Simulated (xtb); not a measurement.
H4Al2F2O4, singlet, at a GFN2-xTB geometry (such geometries of metal compounds can be far from the true shape). Base run: GFN2-xTB (xtb 6.7.1).

xtb was given this input:
```
$ xtb mol.xyz --gfn 2 --json

# file mol.xyz
12

Al     1.35802016     0.01634405    -0.02034823
Al    -1.35802016    -0.01634405     0.02034823
F     -0.01434739     1.19837546     0.00502590
O      2.07830970     0.01884421     1.43971609
H      2.36678436     0.01854016     2.33571943
O      2.09992097     0.03132440    -1.47436273
H      2.17978210     0.03621964    -2.41360397
F      0.01434739    -1.19837546    -0.00502590
O     -2.09992097    -0.03132440     1.47436273
H     -2.17978210    -0.03621964     2.41360397
O     -2.07830970    -0.01884421    -1.43971609
H     -2.36678436    -0.01854016    -2.33571943
```

Variants of this job, named by their change:

```tsv
change	ΔE vs base (kJ/mol)	HOMO-LUMO gap (eV)	SCF cycles
base	0.00	8.03	13
alpb = benzene	(withheld)	(withheld)	13
acc = 30	0.00	8.03	10
file = coord	0.00	8.03	13
etemp = 3000	0.00	8.03	13
```

Q: Fill in the missing entries.

A: 
- alpb = benzene, ΔE vs base (kJ/mol): -37.8
- alpb = benzene, HOMO-LUMO gap (eV): 8.04

ALPB and GBSA are two models with their own fitted parameters for each solvent, which aren't always the measured dielectric constant.
